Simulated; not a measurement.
Reactions of C2H5FGeSi, SMILES `F[SiH2]C#[C][GeH3]`.

Isolated molecules relaxed with PBE0-D4/def2-TZVP; ΔE leaves out vibrations. CCSD(T)/CBS adds triple-zeta CCSD(T) − MP2 to the extrapolated MP2 energy (def2 sets, frozen cores). This one scheme is used for every species, atoms too. DFT in def2-TZVPP. No spin–orbit coupling; open shells (•) take unrestricted orbitals. Spin–orbit coupling would lower the free atoms: a little for C, F, Si; clearly for Ge. For Ga, Ge outer-core shells are correlated without core-valence functions, so the limit isn't a true one: a few kJ/mol of doubt a bond, and 10 to 20 or more in all where bonds break to atoms. Scalar relativity is left out up to krypton. One conformer a species, not always the lowest.

```csv
reaction,CCSD(T)/CBS(def2) (kcal/mol)
`F[SiH2]C#[C][GeH3]` + `SS[SiH2]Cl` → `S[S][GeH3]` + `F[SiH2]C#C[SiH2]Cl`,0.3
`F[SiH2]C#[C][GeH3]` → `FC#[C][GeH3]` + `[SiH2]`,130.6
`F[SiH2]C#[C][GeH3]` → `C#[C][GeH3]` + `F[SiH]`,58.5
`F[SiH2]C#[C][GeH3]` → 2 C• + F• + Ge• + 5 H• + Si•,871.0
`F[SiH2]C#[C][GeH3]` + `[BH2][GaH][CH3]` → `[BH2][GaH][CH2][SiH2]F` + `C#[C][GeH3]`,?
`F[SiH2]C#[C][GeH3]` + `[SiH3]C1CO1` → `F[SiH2]C1CO1` + `[SiH3]C#[C][GeH3]`,-0.4
`F[SiH2]C#[C][GeH3]` + H₂ → `C#C[SiH2]F` + GeH₄,?
`F[SiH2]C#[C][GeH3]` + `C=C[SiH2]O` → `C=C[SiH2]O[SiH2]F` + `C#[C][GeH3]`,-21.9
`F[SiH2]C#[C][GeH3]` → `FC#[C][GeH2][SiH3]`,?
`F[SiH2]C#[C][GeH3]` + H₂ → `[SiH3]C#[C][GeH3]` + H–F,26.8
```

Fill in the missing values. (Estimate.)

Computed: `F[SiH2]C#[C][GeH3]` + `[BH2][GaH][CH3]` → `[BH2][GaH][CH2][SiH2]F` + `C#[C][GeH3]`: +4.1 kcal/mol; `F[SiH2]C#[C][GeH3]` + H₂ → `C#C[SiH2]F` + GeH₄: -0.2 kcal/mol; `F[SiH2]C#[C][GeH3]` → `FC#[C][GeH2][SiH3]`: +69.9 kcal/mol.

Largest T1 diagnostic: 0.015, for `F[SiH]`.

Wall times of runs on species here (2 to 13 atoms): PBE0-D4/def2-TZVPP single point (20 runs), 0.05 to 11 s each on 2 to 4 threads, plus one NVIDIA H100 GPU for one of the runs; PBE0-D4/def2-TZVP vibrational analysis (18 runs), 0.15 s to 9.3 min each on 2 to 4 threads, plus one NVIDIA H100 GPU for one of the runs. They ran on various AMD EPYC, Arm Neoverse and Intel Xeon processors (where recorded). Some hosts and some GPUs were shared, so the times are rough. The program was a development build.
